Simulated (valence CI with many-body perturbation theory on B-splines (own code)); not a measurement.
## From CI to CI+MBPT in Hs103+

Computed by valence CI with perturbative core correlation (CI+MBPT): three valence electrons over a frozen Dirac-Fock core [He], radial functions for each j: 11 s, 11 p, 9 d, 7 f, 5 g, 2 h, 1 i, with the one-electron correlation potential Σ1, the two-electron term Σ2, the three-electron term Σ3, Breit, model QED; selected CI, second order for the rest (own B-spline code, finite nucleus).

The last digits are not significant, and no measured levels were compared; by estimate large intervals hold to a few tenths of a per cent, small ones and those within an open d or f shell to about a per cent.

Each rung adds one term. CI alone is the Dirac-Coulomb CI over the frozen core; QED comes last and gives the full result, which names the levels. Energies are above (2s^2 2p1/2) J=1/2 on the same rung, in × 10³ cm⁻¹.

Levels are named by their leading jj configuration (3d3/2^4 stands for four electrons in 3d with j = 3/2), which in mixed levels can hold well under half, so a name can repeat and another be missing. Letters in brackets count levels of one name in rising energy.

```
                     Level  CI alone    + Σ1    + Σ2    + Σ3  + Breit    Full
        (2s 2p1/2^2) J=1/2    4011.2  4004.0  3999.2  3998.7   4728.8  4151.5
        (2s^2 2p3/2) J=3/2     76253   76260   76259   76258    75396   75365
(2s 2p1/2 2p3/2) J=3/2 [a]     78991   78991   78989   78988    78734   78135
    (2s 2p1/2 2p3/2) J=5/2     79626   79626   79624   79623    79034   78435
(2s 2p1/2 2p3/2) J=3/2 [b]     80571   80571   80567   80566    80181   79581
    (2s 2p1/2 2p3/2) J=1/2     80477   80477   80472   80471    80223   79622
     (2p1/2^2 2p3/2) J=3/2     84551   84544   84535   84533    84928   83761
        (2s 2p3/2^2) J=5/2    155652  155659  155657  155655   154353  153732
        (2s 2p3/2^2) J=1/2    156907  156914  156911  156910   155918  155296
        (2s 2p3/2^2) J=3/2    157083  157091  157086  157085   155936  155313
     (2p1/2 2p3/2^2) J=3/2    160118  160118  160112  160110   159551  158348
     (2p1/2 2p3/2^2) J=5/2    160492  160492  160487  160485   159655  158452
     (2p1/2 2p3/2^2) J=1/2    161029  161029  161024  161022   160550  159347
           (2s^2 3s) J=1/2    225502  225510  225510  225508   224525  224565
        (2s^2 3p1/2) J=1/2    226757  226764  226763  226761   225950  225809
   (2s 2p1/2 3s) J=1/2 [a]    228086  228087  228086  228084   227696  227172
       (2s 2p1/2 3s) J=3/2    228545  228547  228544  228543   227951  227425
   (2s 2p1/2 3s) J=1/2 [b]    229030  229031  229030  229028   228540  228015
(2s 2p1/2 3p1/2) J=1/2 [a]    229095  229095  229094  229092   228875  228175
```

(1) How does the ionisation energy move along the ladder, and which term matters most?

Results:

(1) CI alone 48257, + Σ1 48258, + Σ2 48258, + Σ3 48258, + Breit 48116, + QED 48095 eV. The largest step is Breit, -142 eV. NIST lists 48100 ± 500 eV (theoretical).

Time and hardware: the calculation behind this took 2.7 min on one thread of Intel Xeon Platinum 8259CL (Skylake/Cascade Lake). The host was shared with other jobs, which can slow a run.
